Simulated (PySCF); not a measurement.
A geometry optimisation was started from the structure below. [Li(Me)]+, multiplicity 4.

```xyz
5

Li    -1.2465    -0.7390    -1.0276
C      0.1084     0.0766     0.0576
H      0.6851    -0.7055     0.6132
H     -0.3441     0.7328     0.8290
H      0.7971     0.6351    -0.4721
```
Charge +1, spin multiplicity 4.

**Question.** Where does a relaxation with PBE0-D3(BJ)/def2-SVP, unrestricted, density fitting (PySCF 2.14.0) take it?

**Answer.** After 75 energy evaluations the energy has fallen by 147.5 kcal/mol and it ends as a complex of CH2Li + H (closest contact H3···H4 2.3 Å, total charge +1). Against the intended bonding: No longer counted as bonds: C2–H3 (1.12 → 3.43 Å). The end point (Cs): minimum of the loosely bound pieces.

Final geometry:
```xyz
5

Li    -1.4933    -0.6430    -1.6315
C      0.1913     0.5307    -0.6544
H      0.8330    -1.1933     2.2397
H      0.4565     0.0512     0.2949
H      0.4778     1.3865    -1.2740
```

At this level the state lies 114.2 kcal/mol above the end found at multiplicity 2. At the end point <S²> = 3.76. Which piece holds the charge and spin is not read from the run. Distances between the pieces and their soft modes are only loosely converged. Bonds are judged by distance (1.2 times the sum of covalent radii, 1.32 for bridging hydrogen, 1.5 where pieces are held stiffly; atoms across a flat four-ring of two O, N, S or halogen bridges, and doubly bridged s-block atoms, are not joined).
